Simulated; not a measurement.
`CC[As]([SiH3])N(C)C`. Total charge 0; spin multiplicity 1. The structure was optimised at the PBE0-D4/def2-TZVP level. It is one conformer, not always the lowest.

```xyz
21

C     0.342   -1.341    2.664
C     0.173   -1.397    1.156
As    1.000    0.170    0.285
Si   -0.613    1.774    1.018
N     0.454   -0.152   -1.466
C     1.218    0.586   -2.448
C    -0.954   -0.159   -1.777
H     1.393   -1.238    2.948
H    -0.040   -2.250    3.135
H    -0.199   -0.497    3.101
H    -0.881   -1.470    0.884
H     0.686   -2.264    0.732
H    -1.992    1.217    1.119
H    -0.633    2.927    0.077
H    -0.220    2.281    2.362
H     1.096    0.120   -3.432
H     0.910    1.641   -2.542
H     2.280    0.565   -2.193
H    -1.399    0.851   -1.803
H    -1.511   -0.756   -1.055
H    -1.110   -0.609   -2.765
```

Question: What is the dipole moment at PBE/def2-TZVPP? (Best estimate.)

Answer: Computed: 0.96 D, with components (-0.46, -0.78, -0.31) D in this frame, pointing from negative to positive charge.

Question: And with r2SCAN, B3LYP, ωB97M-V? (Best estimate.)

Answer: Computed: r2SCAN 0.98 D, B3LYP 0.87 D, ωB97M-V 0.84 D.

Question: Give the Mulliken charges with PBE, ωB97M-V, B3LYP in def2-TZVPP. (An estimate is asked.)

Answer: The calculation gave: 
| atom | PBE | ωB97M-V | B3LYP |
| --- | --- | --- | --- |
| C1 | -0.26 | -0.31 | -0.26 |
| C2 | -0.19 | -0.31 | -0.21 |
| As3 | 0.19 | 0.19 | 0.23 |
| Si4 | 0.03 | 0.02 | 0.10 |
| N5 | -0.22 | -0.29 | -0.29 |
| C6 | -0.18 | -0.25 | -0.18 |
| C7 | -0.18 | -0.28 | -0.18 |
| H8 | 0.09 | 0.11 | 0.09 |
| H9 | 0.09 | 0.11 | 0.09 |
| H10 | 0.09 | 0.10 | 0.09 |
| H11 | 0.09 | 0.13 | 0.09 |
| H12 | 0.10 | 0.14 | 0.10 |
| H13 | -0.05 | -0.02 | -0.06 |
| H14 | -0.04 | -0.01 | -0.06 |
| H15 | -0.05 | -0.01 | -0.06 |
| H16 | 0.08 | 0.11 | 0.09 |
| H17 | 0.07 | 0.10 | 0.07 |
| H18 | 0.09 | 0.12 | 0.10 |
| H19 | 0.07 | 0.11 | 0.08 |
| H20 | 0.10 | 0.12 | 0.10 |
| H21 | 0.08 | 0.12 | 0.09 |

B3LYP here is the variant with VWN-RPA as its local correlation; programs differ in this.

Wall-clock times of runs on this molecule (21 atoms): PBE0-D4/def2-TZVPP single point, 3.8 s; wB97M-V/def2-TZVPP single point, 4 s; B97M-V/def2-TZVPP single point, 5.5 s; PBE0-D4/def2-TZVP relaxation, 15 s. They ran on one NVIDIA H100 GPU, with 4 threads of AMD EPYC 7R13. The hosts and some GPUs were shared, so the times are rough. The program was a development build.
